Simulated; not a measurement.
Input:

Input:
```yaml
crystal:
  periodic: [false, false, false]
  atoms:
    - {symbol: Be, position_ang: [0.80158953, 0.46523350, 0.95117903]}
    - {symbol: Cl, position_ang: [0.85700303, 0.15872987, -1.01800888]}
    - {symbol: Cl, position_ang: [-1.04561233, -0.26819657, 0.79420205]}
basis:
  gaussian:
    orbitals: def2-TZVPD
hamiltonian:
  xc: {name: PBE-QIDH}
magnetization: {spin_polarized: true, initial_magnetization: 2}
correlation: {electrons: outside_noble_gas}
```

Question: Predict the final energy.

Answer: -934.63388 Eh (PBE-QIDH/def2-TZVPD) for triplet BeCl2 at this bent geometry (unrestricted reference, ⟨S²⟩ = 2.015). This is an excited state: the ground state of BeCl2 is a linear singlet. The basis has 114 functions.
